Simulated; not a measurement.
Relaxation of WO2(SMe)2 (C2H6O2S2W) (charge 0, singlet) with RKS r2SCAN-D4/def2-SVP.

Positions (Å) and forces (eV/Å) at steps 24, 25, 26, 27, 28, 31, 32, 34, 37, 40 of 40:

```xyz
13
step=24 energy=-29752.1947 eV
W    -0.027   -0.827    1.417   -0.030    0.021    0.280
O    -0.287   -1.528    2.966    0.042    0.052   -0.230
O     1.646   -0.743    1.018   -0.079    0.004   -0.012
S    -0.857    1.367    1.446    0.300    0.010   -0.213
C     0.383    2.287    0.410    0.288   -0.220    0.007
H     1.334    2.400    0.983   -0.506   -0.082   -0.303
H    -0.069    3.274    0.232    0.088   -0.062   -0.031
H     0.581    1.784   -0.564   -0.128    0.234    0.491
S    -1.124   -2.208   -0.117   -0.003    0.039    0.004
C    -0.482   -1.538   -1.704    0.035   -0.043    0.025
H    -0.838   -0.511   -1.865   -0.014    0.023   -0.019
H    -0.880   -2.185   -2.499    0.016    0.024    0.011
H     0.618   -1.570   -1.722   -0.009    0.000   -0.011
13
step=25 energy=-29752.1977 eV
W    -0.022   -0.772    1.482   -0.016   -0.040   -0.130
O    -0.302   -1.563    2.978    0.000    0.024    0.067
O     1.653   -0.639    1.109    0.027   -0.073   -0.020
S    -0.818    1.419    1.562   -0.095   -0.004    0.098
C     0.369    2.217    0.412   -0.057    0.208   -0.008
H     1.361    2.235    0.873    0.124    0.018    0.040
H     0.013    3.248    0.250    0.017   -0.137   -0.009
H     0.420    1.692   -0.547   -0.023    0.008   -0.118
S    -1.109   -2.082   -0.120   -0.053   -0.016   -0.081
C    -0.476   -1.508   -1.748   -0.023    0.112   -0.117
H    -0.931   -0.539   -2.037    0.148   -0.263    0.153
H    -0.782   -2.274   -2.485    0.092    0.145    0.166
H     0.625   -1.436   -1.729   -0.140    0.019   -0.042
13
step=26 energy=-29752.2180 eV
W    -0.037   -0.803    1.475    0.002   -0.030   -0.002
O    -0.298   -1.571    2.986   -0.042    0.002    0.048
O     1.633   -0.737    1.065    0.045   -0.012   -0.054
S    -0.781    1.408    1.587   -0.021   -0.001    0.037
C     0.347    2.204    0.375   -0.083    0.078   -0.067
H     1.367    2.224    0.775    0.074   -0.003    0.025
H    -0.022    3.231    0.238    0.021   -0.032    0.001
H     0.336    1.692   -0.596   -0.006    0.006    0.004
S    -1.171   -2.072   -0.125    0.037   -0.003   -0.012
C    -0.440   -1.468   -1.699   -0.099    0.023   -0.089
H    -0.845   -0.476   -1.958    0.054   -0.106    0.028
H    -0.746   -2.192   -2.470    0.017    0.069    0.016
H     0.658   -1.439   -1.654    0.001    0.010    0.065
13
step=27 energy=-29752.2212 eV
W    -0.036   -0.809    1.476   -0.069    0.008   -0.067
O    -0.307   -1.574    2.988    0.013   -0.007    0.048
O     1.630   -0.755    1.048    0.042   -0.025   -0.001
S    -0.768    1.406    1.598   -0.013   -0.012    0.020
C     0.340    2.204    0.366   -0.030    0.024   -0.013
H     1.370    2.202    0.741    0.052    0.002    0.010
H    -0.016    3.237    0.251   -0.003    0.010    0.002
H     0.297    1.704   -0.610   -0.011   -0.008   -0.019
S    -1.180   -2.068   -0.124    0.006    0.007   -0.010
C    -0.435   -1.463   -1.693    0.014    0.045    0.029
H    -0.832   -0.470   -1.952    0.020   -0.059    0.013
H    -0.724   -2.182   -2.471   -0.007    0.006   -0.013
H     0.662   -1.432   -1.617   -0.016    0.009    0.001
13
step=28 energy=-29752.2224 eV
W    -0.046   -0.822    1.481    0.036    0.028   -0.036
O    -0.317   -1.570    3.001    0.007   -0.029    0.002
O     1.617   -0.814    1.032   -0.030    0.011    0.035
S    -0.730    1.407    1.632    0.026   -0.003   -0.045
C     0.324    2.197    0.346    0.066   -0.035   -0.076
H     1.382    2.156    0.652   -0.126    0.007   -0.038
H    -0.008    3.243    0.275    0.027   -0.035    0.007
H     0.200    1.719   -0.640    0.008    0.054    0.138
S    -1.207   -2.053   -0.130   -0.005    0.018   -0.009
C    -0.414   -1.443   -1.675    0.029   -0.017    0.014
H    -0.813   -0.456   -1.946    0.002   -0.015   -0.004
H    -0.670   -2.164   -2.464   -0.004    0.018    0.009
H     0.680   -1.399   -1.563   -0.036   -0.001    0.001
13
step=31 energy=-29752.2240 eV
W    -0.045   -0.816    1.480    0.019    0.010   -0.003
O    -0.315   -1.572    2.998   -0.001   -0.004   -0.003
O     1.620   -0.795    1.040   -0.012   -0.001    0.007
S    -0.739    1.410    1.627    0.000   -0.002   -0.006
C     0.320    2.202    0.348    0.010    0.002   -0.001
H     1.377    2.121    0.635   -0.012    0.004   -0.007
H     0.021    3.259    0.310    0.006   -0.008    0.002
H     0.165    1.754   -0.644   -0.006    0.002    0.010
S    -1.203   -2.050   -0.129   -0.006   -0.003   -0.008
C    -0.410   -1.454   -1.678    0.007   -0.003    0.015
H    -0.796   -0.463   -1.951   -0.002    0.005   -0.005
H    -0.679   -2.172   -2.465   -0.004   -0.004   -0.001
H     0.684   -1.424   -1.570    0.000    0.000    0.000
13
step=32 energy=-29752.2241 eV
W    -0.046   -0.814    1.481    0.008   -0.002    0.003
O    -0.318   -1.573    2.997    0.001    0.003   -0.003
O     1.618   -0.796    1.041   -0.005   -0.001    0.002
S    -0.735    1.413    1.633   -0.002   -0.003   -0.006
C     0.314    2.204    0.345    0.033    0.008   -0.021
H     1.377    2.094    0.607   -0.056    0.011   -0.019
H     0.039    3.268    0.333    0.017   -0.040   -0.004
H     0.126    1.776   -0.651    0.004    0.024    0.051
S    -1.206   -2.045   -0.130   -0.002    0.002   -0.007
C    -0.403   -1.457   -1.677    0.005   -0.002    0.009
H    -0.785   -0.465   -1.954    0.000    0.006   -0.004
H    -0.672   -2.175   -2.463   -0.002   -0.005    0.001
H     0.690   -1.430   -1.563   -0.002   -0.001   -0.003
13
step=34 energy=-29752.2245 eV
W    -0.046   -0.811    1.481   -0.003   -0.011   -0.003
O    -0.319   -1.571    2.996   -0.003    0.004    0.001
O     1.618   -0.795    1.041    0.004    0.003   -0.003
S    -0.736    1.416    1.635   -0.003    0.002    0.006
C     0.309    2.211    0.347    0.004    0.010   -0.002
H     1.372    2.068    0.584   -0.006    0.005   -0.005
H     0.062    3.282    0.365    0.006   -0.019   -0.002
H     0.089    1.813   -0.653   -0.001    0.006    0.008
S    -1.207   -2.040   -0.131    0.000    0.001    0.002
C    -0.397   -1.466   -1.678   -0.005    0.004   -0.004
H    -0.767   -0.471   -1.960    0.004   -0.003    0.001
H    -0.674   -2.184   -2.462    0.001   -0.001    0.001
H     0.696   -1.451   -1.565    0.002    0.000    0.001
13
step=37 energy=-29752.2247 eV
W    -0.048   -0.805    1.480   -0.007   -0.010    0.009
O    -0.323   -1.566    2.994    0.003    0.000   -0.004
O     1.616   -0.797    1.036    0.001    0.005    0.001
S    -0.727    1.423    1.653    0.007   -0.002   -0.005
C     0.296    2.220    0.349    0.011    0.010   -0.018
H     1.363    2.026    0.532   -0.029    0.008   -0.006
H     0.096    3.298    0.414    0.007   -0.024   -0.004
H     0.014    1.866   -0.653    0.008    0.011    0.029
S    -1.215   -2.025   -0.134   -0.002    0.004   -0.003
C    -0.383   -1.479   -1.680    0.004    0.002   -0.002
H    -0.725   -0.475   -1.970    0.002   -0.005    0.001
H    -0.675   -2.194   -2.462   -0.001    0.002    0.002
H     0.710   -1.492   -1.560   -0.005    0.000    0.001
13
step=40 energy=-29752.2249 eV
W    -0.049   -0.801    1.482    0.002   -0.012    0.003
O    -0.323   -1.572    2.991    0.003    0.006    0.000
O     1.613   -0.804    1.029   -0.006   -0.001    0.002
S    -0.709    1.431    1.679    0.003    0.001   -0.006
C     0.285    2.223    0.349   -0.004   -0.008    0.005
H     1.353    2.011    0.494    0.003    0.000    0.002
H     0.104    3.303    0.429    0.000    0.009   -0.001
H    -0.036    1.882   -0.645   -0.002    0.000   -0.001
S    -1.230   -1.998   -0.139    0.007    0.006   -0.007
C    -0.371   -1.483   -1.681    0.000    0.000    0.006
H    -0.679   -0.471   -1.976    0.002   -0.004   -0.002
H    -0.678   -2.192   -2.461   -0.001    0.002   -0.001
H     0.720   -1.529   -1.551   -0.005    0.000    0.000
```

In the def2 sets W takes a core potential; there is no spin–orbit coupling.

The r2SCAN-D4/def2-SVP relaxation behind this (13 atoms in its input) took 2.9 min of wall time on 2 threads of AMD EPYC 7R13. Launch command: `dft run in.yaml --threads 2 --pin off --events-out ev --progress --plain --max-ram 32768MiB --backend cpu`. The host was shared, so the time is rough. The program was a development build.
